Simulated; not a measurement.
Program: an electronic-structure code.

input.yaml

```yaml
crystal:
  lattice:
    - [6.6, 0.0, 0.0]
    - [0.0, 6.6, 0.0]
    - [0.0, 0.0, 6.6]
  atoms:
    - { symbol: Nb, position: [-0.01264124, -0.01317444, -0.02818695] }
    - { symbol: Nb, position: [0.4920074, -0.00507404, -0.03057725] }
    - { symbol: Nb, position: [-0.0012601, 0.48224431, 0.00178342] }
    - { symbol: Nb, position: [0.00090996, 0.01946079, 0.48348115] }
    - { symbol: Nb, position: [0.24100428, 0.2289093, 0.21926053] }
    - { symbol: Nb, position: [0.48770964, 0.5022484, -0.01850563] }
    - { symbol: Nb, position: [0.49207822, -0.01456016, 0.48013979] }
    - { symbol: Nb, position: [0.74431036, 0.24271463, 0.25136594] }
    - { symbol: Nb, position: [-0.00533524, 0.48821254, 0.49543379] }
    - { symbol: Nb, position: [0.23548454, 0.74143636, 0.23750668] }
    - { symbol: Nb, position: [0.25191524, 0.24000435, 0.74186703] }
    - { symbol: Nb, position: [0.49703361, 0.49434737, 0.50441277] }
    - { symbol: Nb, position: [0.75484048, 0.73864304, 0.23746899] }
    - { symbol: Nb, position: [0.73834206, 0.25355475, 0.72849133] }
    - { symbol: Nb, position: [0.25485651, 0.73683961, 0.72762906] }
    - { symbol: Nb, position: [0.75204447, 0.74897715, 0.75377925] }
    - { symbol: H, position: [0.00858219, 0.74310323, 0.84994829] }
basis:
  ecutwfc: 420.0
kpoints:
  mp_grid: { grid: [3, 3, 3] }
hamiltonian:
  xc: pbe
scf:
  occupations: { method: fermi_dirac, width: 0.05 }
  lower_state_search: "off"
  max_iter: 86
md:
  timestep: 0.5
  n_steps: 25
  ensemble: nvt_nose_hoover
  temperature: 1260.0
  initial_velocities: maxwell_boltzmann
  seed: 271767
  nose_hoover: { tau: 50.0, chain_length: 1 }
  masses: [{ species: Nb, mass: 0.0 }]
```

Command:

```bash
$ dft run input.yaml --threads 4 --pin off --max-ram 10240MiB --backend cpu --events-out ev --progress --plain --runs-dir out
```

What happens when this is run?

The program refused the input.

```
Error: invalid value for `md.masses[].mass`: must be finite and > 0; got 0 u
```

Timing: the PBE dynamics run behind this (17 atoms in its input) lasted 0.02 s of wall time on 4 threads of AMD EPYC 9B45 (Zen 5). The host was shared with other jobs. The program was a development build.
